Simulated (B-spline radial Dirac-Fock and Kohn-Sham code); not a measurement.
**Magnetic form factor of the 5f shell of No²⁰⁺**

System: the No²⁰⁺ ion, [Xe] 4f14 5d10 5f2 6s2.

Calculated with a radial finite-basis atomic code, using Dirac-Fock orbitals of the configuration average with a finite nucleus. ⟨j_K⟩ is the integral of the 5f radial density with the spherical Bessel function j_K(4πsr), s = sin θ/λ.

Hund's rules give S = 1, L = 5, J = 4 for 5f2, so g = 0.800, and the dipole approximation is F = ⟨j0⟩ + C₂⟨j2⟩ with C₂ = (2 − g)/g = 1.500.

| s (Å⁻¹) | ⟨j0⟩ | ⟨j2⟩ | ⟨j4⟩ | ⟨j6⟩ | F (dipole) |
| --- | --- | --- | --- | --- | --- |
| 0 | 1.0000 | 0.0000 | 0.0000 | 0.0000 | 1.0000 |
| 0.1 | 0.9526 | 0.0188 | 0.0001 | 0.0000 | 0.9808 |
| 0.12 | 0.9324 | 0.0267 | 0.0003 | 0.0000 | 0.9724 |
| 0.14 | 0.9090 | 0.0357 | 0.0005 | 0.0000 | 0.9626 |
| 0.17 | 0.8684 | 0.0512 | 0.0010 | 0.0000 | 0.9453 |
| 0.2 | 0.8221 | 0.0685 | 0.0019 | 0.0000 | 0.9249 |
| 0.24 | 0.7530 | 0.0936 | 0.0038 | 0.0001 | 0.8934 |
| 0.29 | 0.6585 | 0.1261 | 0.0075 | 0.0003 | 0.8476 |
| 0.34 | 0.5595 | 0.1576 | 0.0130 | 0.0006 | 0.7958 |
| 0.41 | 0.4220 | 0.1957 | 0.0241 | 0.0017 | 0.7156 |
| 0.49 | 0.2790 | 0.2256 | 0.0411 | 0.0041 | 0.6174 |
| 0.58 | 0.1487 | 0.2378 | 0.0638 | 0.0090 | 0.5054 |
| 0.69 | 0.0417 | 0.2233 | 0.0919 | 0.0187 | 0.3766 |
| 0.83 | -0.0194 | 0.1730 | 0.1185 | 0.0359 | 0.2401 |
| 0.99 | -0.0218 | 0.1022 | 0.1279 | 0.0574 | 0.1315 |
| 1.18 | 0.0093 | 0.0356 | 0.1112 | 0.0765 | 0.0627 |
| 1.41 | 0.0397 | -0.0021 | 0.0713 | 0.0817 | 0.0366 |

Radial moments of the shell: ⟨r²⟩ = 0.6568, ⟨r⁴⟩ = 0.6376, ⟨r⁶⟩ = 0.8411 in powers of bohr.
